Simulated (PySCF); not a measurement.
A PySCF script (with the pyscf-properties extension) for the NMR shieldings of `O=C=C(C[SeH])[SiH2]C1CC1`, C$_{6}$H$_{10}$OSeSi, on a GFN2-xTB geometry:

```python
import basis_set_exchange as bse
import numpy as np
from pyscf import gto, dft
from pyscf.prop import nmr

atoms = """
O    -0.738204   -0.000753    2.904100
C    -1.151541   -0.122726    1.823743
C    -1.492231   -0.306868    0.589267
C    -2.886799   -0.415476    0.103849
Se   -3.682950    1.325656   -0.493389
Si   -0.092118   -0.307069   -0.685158
C     1.551486   -0.408135    0.209092
C     2.413540    0.818032    0.347484
C     2.828248   -0.277347   -0.573452
H    -3.570454   -0.751434    0.884786
H    -2.956729   -1.077929   -0.757098
H    -2.783923    1.497533   -1.611787
H    -0.165622    0.915184   -1.501525
H    -0.327302   -1.478035   -1.544849
H     1.595930   -1.095239    1.046099
H     2.960577    0.954186    1.268256
H     2.064317    1.742741   -0.086767
H     2.758948   -0.103349   -1.636605
H     3.665021   -0.899723   -0.293506
"""
names = dict.fromkeys(["O", "C", "Se", "Si", "H"], "pcSseg-1")
basis = {el: gto.basis.parse(bse.get_basis(n, elements=[el], fmt="nwchem")) for el, n in names.items()}
mol = gto.M(atom=atoms, basis=basis, charge=0, verbose=0)
mf = dft.RKS(mol, xc="PBE0")
mf.grids.level = 2
mf.grids.alignment = dft.numint.BLKSIZE   # the property module wants whole blocks of grid points
mf.conv_tol = 1e-9
mf.kernel()

calc = nmr.RKS(mf)   # GIAO
C = mf.mo_coeff
Co = C[:, mf.mo_occ > 0]
resp = mf.gen_response(singlet=True, hermi=2)
def vind(x):   # induced exchange potential for any number of trial vectors
    d = np.einsum("pi,xij,qj->xpq", C, 2 * x.reshape(-1, C.shape[1], Co.shape[1]), Co, optimize=True)
    return np.einsum("xpq,pi,qj->xij", resp(d - d.transpose(0, 2, 1)), C, Co, optimize=True).ravel()
mo1, _ = nmr.rhf.solve_mo1(calc, with_cphf=vind)
sigma = calc.kernel(mo1)
for i, s in enumerate(sigma):   # ppm
    w = np.linalg.eigvalsh((s + s.T) / 2)
    print("%2d %-2s iso %8.1f  s11 %8.1f  s22 %8.1f  s33 %8.1f" % (i, mol.atom_pure_symbol(i), w.mean(), *w))
```

**Question.** Give the expected output.

**Answer.** 
```
 0 O  iso     -0.5  s11   -184.8  s22     44.3  s33    139.0
 1 C  iso      0.9  s11   -102.1  s22    -52.6  s33    157.5
 2 C  iso    170.3  s11    124.3  s22    169.2  s33    217.4
 3 C  iso    159.7  s11    127.4  s22    172.0  s33    179.6
 4 Se iso   1653.6  s11   1026.8  s22   1707.6  s33   2226.5
 5 Si iso    374.7  s11    336.4  s22    363.4  s33    424.3
 6 C  iso    195.2  s11    168.0  s22    186.0  s33    231.6
 7 C  iso    180.2  s11    149.9  s22    176.3  s33    214.3
 8 C  iso    184.5  s11    157.7  s22    179.1  s33    216.6
 9 H  iso     28.3  s11     21.0  s22     28.5  s33     35.5
10 H  iso     28.2  s11     20.6  s22     28.9  s33     35.2
11 H  iso     29.0  s11     20.0  s22     28.1  s33     38.9
12 H  iso     27.4  s11     23.1  s22     28.2  s33     31.0
13 H  iso     27.0  s11     22.8  s22     26.4  s33     31.9
14 H  iso     31.9  s11     24.2  s22     29.4  s33     42.3
15 H  iso     30.9  s11     25.4  s22     26.0  s33     41.1
16 H  iso     31.3  s11     25.5  s22     28.6  s33     39.9
17 H  iso     31.5  s11     25.0  s22     28.8  s33     40.6
18 H  iso     30.9  s11     24.7  s22     26.4  s33     41.6
```

These numbers come from an equivalent density-fitted implementation of the same equations, which agrees with the script to about 0.01 ppm for H and up to a few tenths of a ppm for heavy atoms, so last digits may differ.

Relativistic effects, spin–orbit coupling among them, are left out; they matter for Se and for the light atoms bonded to it.

Size and cost of the density-fitted run: 234 basis functions, 66 s wall time on 1 thread of an Arm Neoverse V1, shared host; peak memory 1 GiB.
